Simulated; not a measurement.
Results of a calculation; reference values are marked as such.
All-electron atom: Bi2+ in [Xe] 4f14 5d10 6s1.75 6p1 6d0.25 (fractional occupations, a model configuration). Level of theory: scalar-relativistic Kohn-Sham, PBE, spin-polarised, spherical densities, finite nucleus; open shells are filled with parallel spins first (spin-orbit coupling, left out, can overturn this in heavy ions); Fermi nuclear charge, rms radius 5.5211 fm (a radial shooting solver on a logarithmic mesh with Libxc functionals).

X-ray form factor f0, the Fourier transform of the density (f0(0) = 81):

sin(theta)/lambda (1/angstrom),f0 (electrons)
0.05,80.061
0.1,77.564
0.15,74.134
0.2,70.286
0.25,66.355
0.3,62.532
0.4,55.553
0.5,49.612
0.6,44.638
0.8,36.828
1,30.759
1.25,24.763
1.5,20.377
2,15.433

Time and hardware: the calculation behind this took 0.44 s on one thread (processor not recorded).
